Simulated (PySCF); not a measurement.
Identify the unknown among the candidates.

All candidates are C4H14InN.

| technique | computed result |
| --- | --- |
| Polarisability | 102.7 au [CAM-B3LYP/def2-SVPD] |
| 13C NMR | chemical shifts (computed TMS as zero) by class: 51.6 (1 C), 32.1 (3 C) ppm [GIAO KT2/pcSseg-1 (def2-TZVP on In)] |
| Rotational structure | rotational constants A, B, C: 4.158, 0.775, 0.773 GHz [PBE0-D3(BJ)/def2-SVP] |
| 1H NMR | chemical shifts (computed TMS as zero) by class: 5.15 (3 H), 1.54 (2 H), 1.31 (9 H) ppm [GIAO KT2/pcSseg-1 (def2-TZVP on In)] |
| NMR, other nuclei | isotropic shieldings of nuclei other than C and H, by class: 181 (1 N) ppm [GIAO KT2/pcSseg-1 (def2-TZVP on In)] |
| UV, first state | lowest singlet excitation: 6.16 eV (201 nm, f = 0.013) [TDDFT CAM-B3LYP/def2-SVPD] |
| Triplet | lowest triplet excitation (Tamm–Dancoff): 5.77 eV [TDA CAM-B3LYP/def2-SVPD] |
| Dipole | 4.99 D [CAM-B3LYP/def2-SVPD] |

Electronic properties: PySCF, gas phase, density fitting. Levels stand in brackets. Isolated species at its PBE0-D3(BJ)/def2-SVP geometry, gas phase. Atoms past krypton carry effective core potentials; spin–orbit coupling is left out. NMR classes are plain means over equivalent atoms (diastereotopic ones count apart unless rotation or inversion swaps them), as if these changed places fast.

Task: Which candidate is it?
A. `C[NH2]->[In]([CH3])([CH3])[CH3]` (In(NH2Me)Me3)
B. `[H][In]([H])([H])<-[N](C)(C)CC` (In(NMe2Et)H3)
C. `[H][In]([H])([H])<-[NH2]C(C)(C)C` (In(NH2tBu)H3)

Result: C. It is `[H][In]([H])([H])<-[NH2]C(C)(C)C`. 4 carbons fall into 2 classes; from least to most shielded: carbon bonded to 3 C and N (51.6 ppm), carbon bonded to C and 3 H (32.1 ppm, 3 C, up to 6.6 ppm apart in this geometry). Hydrogen classes from least to most shielded: 3 H on an indium bonded to N and 3 H (5.15 ppm), 2 H on a nitrogen bonded to C, In and 2 H (1.54 ppm), 9 H on 3 like atoms (carbon bonded to C and 3 H) (1.31 ppm, a mean of values up to 1.3 ppm apart in this geometry). The other shieldings belong to: 181 ppm, nitrogen bonded to C, In and 2 H. By its constants the optimised geometry is a nearly prolate symmetric top. NMR values of atoms bound to In lack the spin–orbit term that these neighbours bring.

The others, at the same levels:
- `C[NH2]->[In]([CH3])([CH3])[CH3]` fails: its computed 13C shifts are 30.3 (1 C), -10.5 (3 C) ppm, 1H shifts are 2.52 (3 H), 0.87 (2 H), -0.37 (9 H) ppm and rotational constant A is 2.125 GHz (against 4.158 GHz).
- `[H][In]([H])([H])<-[N](C)(C)CC` fails: it has 3 carbon classes against 2; its computed 13C shifts are 58.9 (1 C), 47.6 (2 C), 16.0 (1 C) ppm, 1H shifts are 5.29 (3 H), 2.36 (2 H), 2.36 (6 H), 1.38 (3 H) ppm and rotational constant A is 2.669 GHz (against 4.158 GHz).

Wall time of the runs with 20 atoms in the input: KT2/pcSseg-1 In:def2-TZVP NMR shielding (3 runs), 41 to 61 s each; TDDFT CAM-B3LYP/def2-SVPD, 92 s; PBE0-D3(BJ)/def2-SVP geometry optimisation (3 runs), 99 s to 3.3 min each. They ran on one thread of Arm Neoverse V1 or Arm Neoverse V2. This isn't a like-for-like benchmark. The hosts were shared with other jobs.
